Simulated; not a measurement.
Input (CCSD(T)/def2-SVPD):

Input:
```yaml
crystal:
  periodic: [false, false, false]
  atoms:
    - {symbol: Br, position_ang: [0.00000000, 0.00000000, 0.00000000]}
basis:
  gaussian:
    orbitals: def2-SVPD
total_charge: 1
magnetization: {spin_polarized: true, initial_magnetization: 2}
correlation: {method: ccsd_t, electrons: outside_noble_gas}
scf: {lower_state_search: full}
```

End of the output:

```
Functional definition: HF
integrals: 0.01 GiB planned
276 factors; integrals over basis functions are off by at most 5.7e-5 eV
mean field: 0.08 GiB planned
mean field evaluation 1: about -69978.9608 eV, gradient 7.4e0 eV
mean field evaluation 2: about -69978.9628 eV, gradient 7.3e0 eV
mean field evaluation 4: about -69979.1355 eV, gradient 7.2e-1 eV
mean field evaluation 8: about -69979.1399 eV, gradient 2.3e-4 eV
mean field evaluation 16: about -69979.1399 eV, gradient 1.5e-2 eV
mean field evaluation 32: about -69978.5238 eV, gradient 8.1e0 eV
mean field evaluation 64: about -69979.1362 eV, gradient 9.5e-2 eV
mean field evaluation 96: about -69979.1399 eV, gradient 2.7e-3 eV
mean field -69979.13989459 eV, -2571.6859575614 hartree, gradient 3.8e-7 eV, S^2 2.007152; 6 other end points of the search recorded, 0 dependent functions left out
14 core orbitals not correlated
reference -69979.13989459 eV, -2571.6859575614 hartree; 4, 2 occupied and 23, 25 virtual orbitals, 276 factors
second order -2.14631704 eV of doubles, -0.00000000 eV of singles
coupled cluster: 0.06 GiB planned
cycle   1  -2.49742164 eV  change   -3.5e-1 eV  update   3.6e-2
cycle   2  -2.59547683 eV  change   -9.8e-2 eV  update   1.2e-2
cycle   3  -2.60008671 eV  change   -4.6e-3 eV  update   2.2e-3
cycle   4  -2.60037367 eV  change   -2.9e-4 eV  update   3.5e-4
cycle   5  -2.60030936 eV  change    6.4e-5 eV  update   8.3e-5
cycle   6  -2.60031952 eV  change   -1.0e-5 eV  update   2.6e-5
cycle   7  -2.60032473 eV  change   -5.2e-6 eV  update   6.5e-6
perturbative correction -0.03666055 eV, -0.0013472503 hartree
Total energy: -69981.77687986 eV, -2571.7828649829 hartree
```
